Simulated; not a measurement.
Exchange energies: the exact (Fock) value of the Kohn-Sham orbitals and density-functional approximations, as 100 (|E| - |E exact|)/|E exact|, negative where the magnitude is too small. Species: Hs+ [Rn] 5f14 6d5 7s2; Gd49+ [Ne] 3s2 3p3; Sr [Kr] 5s2; Ru3+ [Kr] 4d5; Mn+ [Ar] 3d5 4s1. Calculated with a radial shooting solver on a logarithmic mesh with Libxc functionals: non-relativistic Kohn-Sham, LDA (Slater exchange, Perdew-Wang correlation), spin-polarised, spherical densities, point nucleus. Every spin shell is full or empty, so the densities are truly spherical. Functionals are evaluated on that one density, not self-consistently.

functional            Hs+     Gd49+        Sr      Ru3+       Mn+
exact (hartree)  -560.999  -125.599  -101.806  -128.267  -50.7275
LDA                 -3.32     -6.92     -5.41     -5.16     -6.41
B88                 +0.04     +0.11     +0.07     +0.01     +0.24
PBEsol              -1.59     -3.03     -2.47     -2.40     -2.77
RPBE                -0.24     0.00     -0.16     -0.24     +0.10
PW86                -0.49     +0.30     +0.02     -0.15     +0.46
OPTX                +2.24     +0.53     +0.93     +1.07     +0.63
WC                  -0.55     -1.28     -0.93     -0.94     -1.03
AM05                -3.17     -6.09     -4.99     -4.77     -5.75
APBE                +0.18     +0.55     +0.42     +0.31     +0.70
SCAN                -0.04     +0.23     +0.24     +0.19     +0.41
MS2                 -0.69     -0.15     -0.45     -0.55     -0.03
MVS                 +0.01     -0.30     +0.02     +0.04     +0.04

Time and hardware: 5 timed runs behind this needed 0.16 to 0.52 s of wall time each (median 0.26 s), on one thread (processor not recorded).
